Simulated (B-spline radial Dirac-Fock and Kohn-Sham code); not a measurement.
# Ionisation of each subshell: Mt¹⁵⁺

System: Mt¹⁵⁺, configuration [Rn] 5f8 (tabulated as the ground configuration, which this calculation does not bear out); nuclear rms radius 6.0196 fm (A = 277).

Input file task.json (cfg lists n, l and occupation; rrms is the nuclear radius in fm):

```json
{"items": [{
  "Z": 109,
  "q": 15,
  "cfg": [[1, 0, 2], [2, 0, 2], [2, 1, 6], [3, 0, 2], [3, 1, 6], [3, 2, 10], [4, 0, 2], [4, 1, 6], [4, 2, 10], [4, 3, 14], [5, 0, 2], [5, 1, 6], [5, 2, 10], [5, 3, 8], [6, 0, 2], [6, 1, 6]],
  "A": 277,
  "rrms": 6.0196,
  "do": ["binding"]
}]}
```

Launch: `python xray_run.py task.json out`

Method: ΔSCF Dirac-Fock with Breit, self-energy and vacuum polarisation, finite nucleus, configuration average. Computed with a radial finite-basis atomic code. Electron correlation is not included. Energies are counted from the vacuum level.

All terms are in eV, carry their sign (relaxation lowers the binding energy) and add up to the binding energy; ⟨r⟩ is the mean radius of the orbital in the initial state.

```
subshell  −ε (Koopmans)  relaxation    Breit  self-energy  vacuum polarisation  binding energy  ⟨r⟩ (bohr)
      1s       179119.3     -118.86  -888.83      -714.23               237.22        177634.6       0.010
      2s        36387.9      -67.56  -122.42      -133.47                44.39         36108.8       0.042
   2p1/2        35337.0      -75.32  -204.13       -25.13                 9.09         35041.5       0.033
   2p3/2        26036.0      -64.14   -90.64       -11.93                -1.24         25868.0       0.046
      3s        10009.1      -36.57   -26.24       -30.98                10.70          9926.0       0.112
   3p1/2         9514.3      -38.80   -43.64        -6.97                 2.67          9427.6       0.104
   3p3/2         7262.9      -32.84   -18.19        -3.46                -0.40          7208.1       0.127
   3d3/2         6504.6      -37.28   -17.67         1.65                -0.45          6450.9       0.108
   3d5/2         6109.1      -35.53   -11.80         0.73                -0.40          6062.0       0.115
      4s         3089.4      -15.87    -6.77        -8.74                 3.05          3061.0       0.240
   4p1/2         2851.0      -16.31   -11.33        -1.79                 0.74          2822.3       0.236
   4p3/2         2209.5      -13.32    -4.00        -0.84                -0.15          2191.1       0.277
   4d3/2         1839.7      -13.99    -3.47         0.55                -0.16          1822.7       0.269
   4d5/2         1732.5      -13.22    -1.95         0.31                -0.14          1717.5       0.280
   4f5/2         1247.6      -14.82    -0.64         0.56                -0.12          1232.5       0.260
   4f7/2         1216.7      -14.39     0.06         0.45                -0.12          1202.7       0.266
      5s         1021.8       -5.24    -1.82        -2.51                 0.89               ?       0.478
   5p1/2          914.4       -5.10    -2.99        -0.45                 0.20           906.1       0.487
   5p3/2          732.2       -3.77    -0.89        -0.18                -0.06           727.3       0.564
   5d3/2          570.9       -3.44    -0.65         0.19                -0.05           566.9       0.596
   5d5/2          543.2       -3.14    -0.28         0.12                -0.05           539.9       0.619
      5f          352.2       -2.41     0.15         0.14                -0.03           350.1       0.704
      6s          397.8       -0.85    -0.52        -0.74                 0.26           396.0       0.925
   6p1/2          352.4       -0.83    -0.81        -0.12                 0.06           350.7       0.965
   6p3/2          300.8       -0.51    -0.23        -0.04                -0.02           300.0       1.105
```

Question: Which binding energy belongs in the row of 5s?

Answer: 1013.2 eV, the sum of the terms in that row (to rounding).

For the deepest level, K (1s), the Breit terms make up -0.500 % of the binding energy, QED -0.269 % and orbital relaxation -0.067 %.

Going to the tabulated ground configuration of the next ion removes an electron from O6,7 (5f), computed at 350.1 eV. NIST lists 346 ± 3 eV as the ionisation energy of this species (theoretical), -4.09 eV from the computed value. Where a p, d or f shell is open in either ion the computed value averages over both j values and all terms, while the table refers to the lowest levels; that difference holds spin-orbit splitting (largest in heavy or highly charged ions), term energies where several electrons share open shells, and correlation, and it can reach 10 % or more.
